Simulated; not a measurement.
Basis-set series for C2H5BBrCl (`CCB(Cl)Br`). Charge 0, multiplicity 1. The structure was optimised at the PBE0-D4/def2-TZVP level. It is one conformer, not always the lowest.

```
functional       basis  functions  energy (Eh)  HOMO (eV)  LUMO (eV)
   PBE0-D4    def2-SVP        117  -3137.41466      -8.21      -1.16
   PBE0-D4  def2-TZVPP        253  -3137.99274      -8.33      -1.34
   ωB97M-V    def2-SVP        117  -3137.76271     -10.42       0.94
   ωB97M-V  def2-TZVPP        253  -3138.34397     -10.56       0.72
```

Give the rows for def2-QZVPP. (Best estimate.)

Computed: 
| functional | basis | functions | energy (Eh) | HOMO (eV) | LUMO (eV) |
| --- | --- | --- | --- | --- | --- |
| PBE0-D4 | def2-QZVPP | 480 | -3138.06440 | -8.35 | -1.38 |
| ωB97M-V | def2-QZVPP | 480 | -3138.41276 | -10.58 | 0.66 |

Positive LUMOs are unbound and depend on the basis. Scalar relativity is left out up to krypton.

Wall-clock times of runs on this molecule (10 atoms): PBE0-D4/def2-SVP single point, 1.2 s; PBE0-D4/def2-TZVP vibrational analysis, 2.9 min. They ran on 4 threads (processor not recorded). The program was a development build.
